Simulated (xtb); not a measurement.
ClTl, charge -1, doublet, geometry from GFN2-xTB (such geometries of metal compounds can be far from the true shape) (a state made from the parent by changing its charge; the spin is typed, not shown lowest).

xtb was given this input:
```
$ xtb mol.xyz --gfn 2 --chrg -1 --uhf 1 --vomega --json

# file mol.xyz
2

Tl    -0.00000000    -0.00000000    -0.47641043
Cl     0.00000000     0.00000000     2.26995558
```

**Question.** What is the computed vertical ionisation energy (with the method's empirical shift) (GFN2-xTB in xtb)?

**Answer.** -2.58 eV. The negative sign means that the shifted GFN2-xTB value puts the anion above the neutral molecule plus a free electron; it doesn't show that the real anion is unbound.

**Question.** Estimate the vertical electron affinity (with the method's empirical shift) that GFN2-xTB returns for this input.

**Answer.** -6.20 eV. The molecule is already an anion, so this is for forming a dianion. So small a dianion doesn't hold its extra electron in the gas phase; the method's small basis keeps it on the molecule, so the value is no physical electron affinity.
